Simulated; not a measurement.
Reactions of ClH₈NSi₃ (`[SiH3]N[SiH2][SiH2]Cl`).

Computed with an electronic-structure code on PBE0-D4/def2-TZVP structures; ΔE is electronic, products minus reactants. CCSD(T)/CBS adds triple-zeta CCSD(T) − MP2 to the extrapolated MP2 energy (def2 sets, frozen cores). This one scheme is used for every species. Functionals use def2-TZVPP. B3LYP here is the variant with VWN-RPA as its local correlation; programs differ in this. For Se outer-core shells are correlated without core-valence functions, which leaves a few kJ/mol of doubt a bond. Scalar relativity is left out up to krypton. One conformer a species, not always the lowest.

```
                                                                 reaction  B3LYP-D4 (eV)  ωB97X-V (eV)  PBE-D4 (eV)  B2PLYP (eV)  CCSD(T)/CBS(def2) (eV)
    `[SiH3]N[SiH2][SiH2]Cl` + `NCBCl` → `[SiH3]NCBCl` + `N[SiH2][SiH2]Cl`           0.18          0.17         0.18         0.14                    0.18
  `[SiH3]N[SiH2][SiH2]Cl` + `C=CNC` → `C=CN(C)[SiH2]Cl` + `[SiH3]N[SiH3]`          -0.75         -0.75        -0.57        -0.83                   -0.83
          `[SiH3]N[SiH2][SiH2]Cl` + `BC` → `CB[SiH2][SiH2]Cl` + `N[SiH3]`           0.60          0.59         0.40         0.59                    0.60
`[SiH3]N[SiH2][SiH2]Cl` + `NB[SeH]` → `[SiH3]NB[SeH]` + `N[SiH2][SiH2]Cl`           0.13          0.12         0.12         0.08                    0.11
```

Largest T1 diagnostic: 0.012, for `CB[SiH2][SiH2]Cl`.

Wall-clock times of runs on species here (7 to 14 atoms): PBE-D4/def2-TZVPP single point (12 runs), 0.65 to 6.5 s each on 2 to 4 threads; PBE0-D4/def2-TZVP vibrational analysis (9 runs), 15 s to 4 min each on 2 to 4 threads, plus one NVIDIA H100 GPU for one of the runs. They ran on various Arm Neoverse and Intel Xeon processors (where recorded). Some hosts and some GPUs were shared, and the program was a development build.
